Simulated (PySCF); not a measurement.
Two species compared at the same levels of theory.

First species: In(SMe2)Et3, C8H21InS.
SMILES: `C[CH2][In]([CH2]C)([CH2]C)<-[S](C)C`

Second species: C₄H₁₆Si₄.
SMILES: `C1CC([SiH2][SiH2][SiH2][SiH3])C1`

Levels: B3LYP/def2-SVPD for HOMO energy, LUMO energy, HOMO–LUMO gap and static isotropic polarisability; TDDFT B3LYP/def2-SVPD for lowest singlet excitation; TDA B3LYP/def2-SVPD for lowest triplet excitation (Tamm–Dancoff). Geometries: PBE0-D3(BJ)/def2-SVP. All species are isolated and taken at one optimised geometry (atoms past krypton carry core potentials, spin–orbit coupling is left out); the electronic structure was computed with PySCF and density fitting.

Dipoles, sizes and rotational constants follow the conformer. The torsions of the flexible species, by atom-mapped SMILES:
- `[SiH3:1][SiH2:2][SiH2:3][SiH2:4][CH:5]1[CH2:6][CH2:7][CH2:8]1`: Si1–Si2–Si3–Si4 -50°, Si2–Si3–Si4–C5 -47°, Si3–Si4–C5–C6 -166°

(1) Which has the higher HOMO energy?

(2) Which has the higher static isotropic polarisability?

(3) Which has the higher HOMO–LUMO gap?

(4) Which of the two has the higher LUMO energy, and by how much?

(5) Which of the two has the higher T1 energy, and by how much?

(6) Which has the higher S1 energy?

Answers

(1) The first: -5.87 eV against -7.40 eV, a difference of 1.53 eV.

(2) The second: 167.4 au against 163.6 au, a difference of 3.8 au.

(3) The second: 7.05 eV against 5.62 eV, a difference of 1.43 eV.

(4) The first: -0.25 eV against -0.35 eV, a difference of 0.10 eV.

(5) The second: 5.62 eV against 4.62 eV, a difference of 1.00 eV.

(6) The second: 6.20 eV against 4.88 eV, a difference of 1.32 eV.

On the first: The vertical singlet–triplet gap S1 − T1 is 0.26 eV (TDDFT singlet less Tamm–Dancoff triplet). No computed singlet falls in the visible range (750 to 380 nm, 1.65 to 3.26 eV); S1 lies 1.62 eV above its blue end. Atoms past krypton carry effective core potentials; spin–orbit coupling is left out.

On the second: The principal polarisabilities are 153.0, 164.2 and 185.2 au; their mean is the isotropic value. In wavenumbers S1 is 50000 cm⁻¹ (1 eV = 8065.54 cm⁻¹).

Timing: of two timed runs behind this (TDDFT B3LYP/def2-SVPD; inputs of 24 to 31 atoms), the shorter needed 2.9 min of wall time and the longer 10 min, on 1 to 2 threads of Arm Neoverse V2 or Intel Xeon Platinum 8259CL. The hosts were shared with other jobs, which can slow a run.
